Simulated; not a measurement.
Species: GeF2, charge 0, multiplicity 3. SMILES: [F][Ge][F]
Geometry: optimised at B3LYP-D3(BJ)/def2-TZVP.

Property: vertical ionisation energy (to the doublet state of charge +1; each state is the SCF solution reached for its spin), in eV. Cores are frozen in MP2, double hybrids, RPA and coupled cluster. Open shells: UHF or UKS. Spin-orbit coupling is left out. Frozen are the shells of the preceding noble gas and the d and f shells that filled before the atom's block. No relativistic terms. CBS(X,Y): correlation extrapolated as X^-3; Hartree-Fock from the larger set. [CCSD(T)-MP2]/basis is that difference in the basis named.

| level | program | vertical ionisation energy (eV) |
|---|---|---|
| HF/aug-cc-pVDZ | unnamed code | 8.08 |
| HF/aug-cc-pVTZ | unnamed code | 8.06 |
| HF/aug-cc-pVQZ | unnamed code | 8.05 |
| SVWN5/def2-TZVPD | unnamed code | 7.87 |

Task: What does RI-MP2/CBS(aug-cc-pVTZ,aug-cc-pVQZ)+[CCSD(T)-MP2]/aug-cc-pVTZ give?

Result: 8.03 eV, so SVWN5/def2-TZVPD differs from it by -0.16 eV.
